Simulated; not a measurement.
Results of a calculation; reference values are marked as such.
Cf, 98 electrons, occupied as [Rn] 5f8 6d2 7s2 (not the ground configuration). Level of theory: non-relativistic Kohn-Sham, BLYP, spin-polarised, spherical densities, point nucleus; open shells are filled with parallel spins first (spin-orbit coupling, left out, can overturn this in heavy ions); relativity is left out, which matters for an element this heavy (a radial shooting solver on a logarithmic mesh with Libxc functionals).

Radial electron density D(r) = 4 pi r^2 rho(r):

r (bohr)  D(r) (e/bohr)    spin D(r)
0.001888          21.07   0.00000458
0.002216          27.21   0.00000565
0.0026            34.76   0.00000672
0.003076          44.33   0.00000761
0.003609          55.01   0.00000777
0.004236          67.07   0.00000647
0.005011          80.76   0.00000207
0.00588           94.06  -0.00000718
0.0069            106.6   -0.0000246
0.008162          117.5   -0.0000562
0.009579          124.6    -0.000104
0.01124           127.6    -0.000174
0.0133            126.4    -0.000269
0.0156            122.6    -0.000363
0.01831           119.2    -0.000408
0.02166           120.1    -0.000273
0.02542           128.3     0.000285
0.02983           144.0      0.00172
0.03529           164.2      0.00507
0.04141           179.7       0.0115
0.0486            184.5       0.0235
0.05749           176.7       0.0473
0.06746           164.5       0.0898
0.07917           159.5        0.168
0.09365           168.0        0.320
0.1099            180.1        0.566
0.129             178.9        0.938
0.1526            156.6         1.44
0.179             131.3         1.88
0.2101            124.0         2.07
0.2485            134.8         1.75
0.2916            136.8        0.963
0.3422            113.0        0.157
0.4049            74.38       0.0874
0.4751            50.89         1.29
0.5575            46.99         3.53
0.6595            48.20         5.93
0.774             41.75         7.14
0.9083            30.06         6.93
1.074             19.98         5.66
1.261             14.73         4.18
1.48              11.49         2.91
1.75              8.216         1.95
2.054             5.228         1.36
2.41              3.035        0.971
2.851             1.759        0.663
3.346             1.184        0.421
3.927            0.8584        0.228
4.645            0.5804       0.0901
5.451            0.3474       0.0216
6.397            0.1733     -0.00308
7.567           0.06629     -0.00614
8.88            0.02074     -0.00332
10.42          0.004968     -0.00113
12.33         0.0008017    -0.000243

D(r) has 5 maxima, at r = 0.0116, 0.0474, 0.118, 0.274, 0.634 bohr, and minima at 0.0195, 0.0779, 0.203, 0.536 bohr, inside which lie 1.90, 11.43, 31.12, 62.23 electrons.

Run time: the run behind this needed 0.37 s of wall time on one thread (processor not recorded).
